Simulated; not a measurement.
Reactions of `C[S][Zn][CH](C)C`.

Computed with an electronic-structure code on PBE0-D4/def2-TZVP structures; ΔE is electronic, products minus reactants. CCSD(T)/CBS is the MP2 limit (def2-TZVPP, def2-QZVPP) plus CCSD(T) − MP2 in def2-TZVPP, frozen cores. This one scheme is used for every species. DFT in def2-TZVPP. For Br, Ge outer-core shells are correlated without core-valence functions, which leaves a few kJ/mol of doubt a bond. Scalar relativity is left out up to krypton. Each species was taken in one conformer, which may not be the lowest.

```
                                                                                    reaction  CCSD(T)/CBS(def2) (kJ/mol)
                                 `C[S][Zn][CH](C)C` + `OB(O)F` → `CC(C)OB(O)F` + `C[S][ZnH]`                          32
                                          `C[S][Zn][CH](C)C` + H–F → `C[S][Zn][F]` + propane                        -109
                     `C[S][Zn][CH](C)C` + `[F][Ge][Br]` → `C[S][Zn][Br]` + `C[CH](C)[Ge][F]`                         -32
                    `C[S][Zn][CH](C)C` + `[OH][AlH][Cl]` → `CC(C)[O][AlH][Cl]` + `C[S][ZnH]`                          36
                                             `C[S][Zn][CH](C)C` + H₂ → `C[S][ZnH]` + propane                           ?
`C[S][Zn][CH](C)C` + `CC(C)[Si](Cl)(Cl)C(C)C` → `C[S][Zn][Cl]` + `CC(C)[Si](Cl)(C(C)C)C(C)C`                         -58
                                       `C[S][Zn][CH](C)C` + CH₃SH → `C[S][Zn][S]C` + propane                        -123
                                         `C[S][Zn][CH](C)C` + H₂S → `C[S][Zn][SH]` + propane                           ?
                                                  `C[S][Zn][CH](C)C` → `C[S][ZnH]` + propene                         102
                                         `C[S][Zn][CH](C)C` + HCl → `C[S][Zn][Cl]` + propane                           ?
```

Question: Fill in the missing values. (Estimate.)

Answer: the program gave: `C[S][Zn][CH](C)C` + H₂ → `C[S][ZnH]` + propane: -52.8 kJ/mol; `C[S][Zn][CH](C)C` + H₂S → `C[S][Zn][SH]` + propane: -135.4 kJ/mol; `C[S][Zn][CH](C)C` + HCl → `C[S][Zn][Cl]` + propane: -173.5 kJ/mol.

Largest T1 diagnostic: 0.015, for `C[S][Zn][F]`.

Wall times of runs on species here (2 to 32 atoms): PBE0-D4/def2-TZVPP single point (22 runs), 0.05 to 18 s each on 2 to 11 threads, plus one NVIDIA H100 GPU for 5 of the runs; PBE0-D4/def2-TZVP vibrational analysis (19 runs), 0.15 s to 3.3 min each on 2 to 4 threads, plus one NVIDIA H100 GPU for 3 of the runs. They ran on various AMD EPYC, Arm Neoverse and Intel Xeon processors (where recorded). Some hosts and some GPUs were shared, so the times are rough. The program was a development build.
